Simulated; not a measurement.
`O[SiH2][SiH2][SiH2]Cl` + ethanol → `CCO[SiH2]Cl` + `O[SiH2][SiH3]`  (cleavage of the Si–Si bond)

Calculated with an electronic-structure code (gas phase, PBE0-D4/def2-TZVP geometries, no zero-point term in ΔE). CCSD(T)/CBS is the MP2 limit (def2-TZVPP, def2-QZVPP) plus CCSD(T) − MP2 in def2-TZVPP, frozen cores. DFT in def2-TZVPP. B3LYP here is the variant with VWN-RPA as its local correlation; programs differ in this. One conformer a species, not always the lowest.

```json
{"level": "PBE", "ΔE (eV)": "-0.84"}
{"level": "B3LYP", "ΔE (eV)": "-1.09"}
{"level": "MP2/def2-QZVPP", "ΔE (eV)": "-1.15"}
{"level": "SCS-MP2/def2-QZVPP", "ΔE (eV)": "-1.18"}
```

Problem. What does CCSD(T)/CBS give? (An estimate is asked.)

Solution. The program gave: -1.07 eV. The listed levels differ from it by 0.23, -0.02, -0.08, -0.11 eV.

Largest T1 diagnostic among the species: 0.012.

In def2-TZVPP, CCSD(T) changes the Hartree–Fock value by +0.22 eV (the triples alone add +0.03 eV) and MP2 changes it by +0.15 eV. From PBE to PBE0 (25 % exact exchange), in def2-TZVPP and without D4, ΔE moves by −0.06 eV.

CCSD(T)/CBS has its own doubt, a few kJ/mol and more with outer-core shells, so smaller differences from it don't rank the levels.

Wall-clock times of runs on species here: CCSD(T)/def2-TZVPP single point (4 runs), 2.4 s to 6.1 min each. They ran on 2 to 4 threads of various AMD EPYC, Arm Neoverse and Intel Xeon processors (where recorded), plus one NVIDIA H100 GPU for one of the runs. Some shared hosts and GPUs; development build.
